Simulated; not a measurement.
Question: Valence configurations of Pu IV (all share [Rn]). Method: scalar-relativistic Kohn-Sham, BLYP, spin-unpolarised, spherical densities, finite nucleus; Fermi nuclear charge, rms radius 5.8948 fm; computed with a radial shooting solver on a logarithmic mesh with Libxc functionals. Order these by energy: 5f5; 5f4.5 7p0.5; 5f3 7p2; 5f4 7p1; 5f4.5 6d0.5; 5f4 6d1; 5f2 7s2 7p1.

Answer: From the lowest, in eV above it: 5f5 0.000; 5f4.5 6d0.5 3.005; 5f4.5 7p0.5 6.364; 5f4 6d1 6.623; 5f4 7p1 14.006; 5f3 7p2 33.433; 5f2 7s2 7p1 42.899. NIST lists [Rn] 5f5 as the ground configuration; this level of theory agrees among the configurations tried. The energies are those of spherical spin-averaged densities, not of single terms.

Timing: 7 timed runs behind this needed 0.26 to 0.28 s of wall time each (median 0.27 s), on one thread (processor not recorded).
